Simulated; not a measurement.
Db2+, 103 electrons, occupied as [Hg] 5f14 6p4 6d2 7s1 6f2 (not the ground configuration). All-electron calculation, Dirac Kohn-Sham, exchange-only B88, spin-unpolarised, spherical densities, finite nucleus; open shells fill j = l - 1/2 first; Fermi nuclear charge, rms radius 5.96 fm (estimated from 0.836 A^(1/3) + 0.57 fm). Program: a radial shooting solver on a logarithmic mesh with Libxc functionals.

Normalised radial functions P(r) = r R(r) (large component), r in bohr:

```
   r/bohr * 5f7/2, o 7s1/2, + 7p1/2 (the largest magnitude, 1.13, reaches the edge; | marks zero, & curves that meet)
0.0006636                             &o
0.0009212                             &o
 0.001279                             &o
 0.001775                             &o
 0.002464                             *+o
 0.003421                             *+o
 0.004787                             *+o
 0.006646                             *&
 0.009226                             *o+
  0.01281                             & +
  0.01778                            o* +
  0.02468                           o * +
  0.03426                           o *+
  0.04756                            +o*
  0.06602                          +  | o*
  0.09165                           + |  o   *
   0.1272                             &          *
   0.1766                         o   |   +          *
   0.2471                          o  | +         *
   0.3431                         +   *   o
   0.4763            *           +    |    o
   0.6611  *                      o   | +
   0.9178    *              o         |        +
    1.274             *              o|   +
    1.769                    + *      |            o
    2.455             +             * |                 o
    3.408               +             *          o
    4.731                       +     *   o
    6.568                            +*o
    9.118                             &
    12.66                             &
```

5f7/2: eigenvalue -52.856 eV, 1 radial node at r = 0.341 bohr, <r> = 0.898 bohr, 90 % of the charge inside 1.39 bohr. 7s1/2: eigenvalue -26.773 eV, 6 radial nodes at r = 0.0118, 0.0506, 0.131, 0.284, 0.584, 1.30 bohr, <r> = 2.54 bohr, 90 % of the charge inside 3.59 bohr. 7p1/2 (empty): eigenvalue -19.790 eV, 5 radial nodes at r = 0.0409, 0.123, 0.282, 0.605, 1.42 bohr, <r> = 2.92 bohr, 90 % of the charge inside 4.17 bohr.

Run time: the calculation behind this took 0.26 s (wall time) on one thread (processor not recorded).
